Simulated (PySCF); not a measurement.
**Do core-level shifts follow atomic charges?**

Species: Al(py)F3, C5H5AlF3N.
Z-matrix (Å and degrees, PBE0-D3(BJ)/def2-SVP geometry), rows numbered from 1:
```
Al
N   1  1.9806
C   2  1.3396  1  119.96
C   3  1.3879  2  121.42  1   179.13
C   4  1.3936  3  118.66  2     0.69
C   5  1.3934  4  119.36  3     0.42
C   2  1.3398  1  119.59  3  -179.08
H   3  1.0930  2  115.67  1    -1.64
H   4  1.0909  3  119.89  2  -179.75
H   5  1.0927  4  120.32  3   179.99
H   6  1.0909  5  121.47  4   179.14
H   7  1.0929  2  115.58  1     1.62
F   1  1.6746  2   99.21  3    29.49
F   1  1.6679  2  106.44  3   -89.47
F   1  1.6750  2   98.72  3   151.55
```

Binding energies: delta-SCF UKS SCAN, pcX-2 on the ionised atom, pcseg-1 elsewhere, spin-free X2C in PySCF 2.14.0. Charges: PBE0/pcSseg-1 (pcSseg-2 on Al) ground-state density, for the ionised atom.

```
atom                  environment  C 1s (eV)  Mulliken (e)  IAO (e)  Hirshfeld (e)  ESP (e)
  C4   carbon bonded to 2 C and H     292.00        -0.185   -0.156         -0.028   -0.273
  C5   carbon bonded to 2 C and H     292.29        +0.008   -0.091          0.000   +0.069
  C3  carbon bonded to C, N and H     292.82        +0.280   +0.021         +0.067   +0.204
```

Give the correlation coefficient and slope of binding energy on charge for each scheme.

IAO: r = 1.00, slope 4.6 eV per e; Hirshfeld: r = 1.00, slope 8.5 eV per e; Mulliken: r = 1.00, slope 1.8 eV per e; ESP: r = 0.92, slope 1.5 eV per e. On 3 points no scheme stands out.

The point-charge model writes a binding energy as kq + V + constant, with V the potential of the other atoms' charges at the site. What does it give with the Hirshfeld charges?

V = Σ 14.40 eV Å × q/r over all other atoms: +2.12 eV at C4, +1.62 eV at C5, +0.69 eV at C3. Fitting binding energy − V to q gives k = 23.4 eV per e and leaves an rms residual of 0.06 eV, against 0.02 eV for the fit on q alone. The model has no term for differences in relaxation between sites.

One conformer (not necessarily the lowest) at the PBE0-D3(BJ)/def2-SVP geometry, without solvent, vibrations or thermal averaging.

Cost: of two timed runs behind this (inputs of 15 atoms), the shorter took 45 s of wall time and the longer 96 s, on one thread of Arm Neoverse V1. Among them: PBE0/pcSseg-1 Al:pcSseg-2 NMR shielding, 45 s. The hosts were shared, so the times are rough.
